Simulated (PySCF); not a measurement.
Species: C8H9N.
Numbering: `[CH2:1]=[N:2][c:3]1[cH:4][cH:5][c:6]([CH3:7])[cH:8][cH:9]1`

NICS = −σ at a ghost point: NICS(0) at the centroid of the ring atoms, NICS(1) 1 Å to either side along the normal of their mean plane, zz for the tensor component along that normal. Level: GIAO PBE0/pcSseg-1 (PySCF, non-relativistic, gas phase) on the GFN2-xTB geometry, one conformer.

Ring bond lengths (Å), with Mayer bond orders in brackets: C3–C4 1.395 (1.38), C4–C5 1.379 (1.47), C5–C6 1.392 (1.39), C6–C8 1.389 (1.41), C8–C9 1.381 (1.44), C9–C3 1.395 (1.35).

Problem. Give the NICS values of each ring in ppm.

Solution. 
```tsv
ring	type	NICS(0)	NICS(1), two faces	NICS(1)zz, two faces	rms pucker (Å)	centre to ring atoms, mean (Å)
C3–C4–C5–C6–C8–C9	6-membered carbocycle; formal bonds all aromatic	-8.5	-10.7 / -10.7	-27.3 / -26.3	0.01	1.39
```

Problem. What do they say, and how far can they be read as aromaticity?

Solution. 
- C3–C4–C5–C6–C8–C9: mean NICS(1)zz -26.8 ppm, shielded, aromatic by this magnetic criterion (flat ring, no four-coordinate atom).

Problem. And the bond-length index? HOMA = 1 − mean of α(R − Ropt)² over the ring bonds, with Krygowski's 1993 parameters (CC: Ropt 1.388 Å, α 257.7 Å⁻²).

Solution. 
- C3–C4–C5–C6–C8–C9: HOMA 0.99 = 1 − EN − GEO, with mean bond length 1.388 Å, EN = α(Ropt − mean)² = 0.000 and GEO = α × variance = 0.010. The geometric and the magnetic index point the same way.

Problem. What is the mean of the two in-plane components of NICS at the second NICS(1) probe listed for ring C3–C4–C5–C6–C8–C9, 1 Å off the ring?

Solution. The isotropic value is a third of the trace: (3 × -10.7 − (-26.3))/2 = -2.9 ppm.

Problem. How shielded are the nuclei of the rings and their hydrogens (means over atoms taken as equivalent)?

Solution. 
| atoms | environment | σ isotropic (ppm) | principal values of the symmetric part, first atom (ppm) |
| --- | --- | --- | --- |
| C3 | aromatic carbon bearing nitrogen | 32.0 | -52.3, 5.8, 142.5 |
| C4 (×2) | aromatic CH carbon | 61.4 | -40.3, 41.5, 166.7 |
| C5 (×2) | aromatic CH carbon | 52.1 | -53.1, 44.5, 164.6 |
| C6 | substituted aromatic carbon | 45.9 | -58.6, 18.4, 177.9 |
| H on C4 (×2) | aromatic hydrogen | 24.57 | 20.8, 24.2, 27.6 |
| H on C5 (×2) | aromatic hydrogen | 24.23 | 20.7, 23.5, 28.3 |

Shape of the structure used: `[CH2:1]=[N:2][c:3]1[cH:4][cH:5][c:6]([CH3:7])[cH:8][cH:9]1`: C1–N2–C3–C4 139°.

Cost: the PBE0/pcSseg-1 NMR shielding run behind this (18 atoms in its input) took 83 s on one thread (processor not recorded).
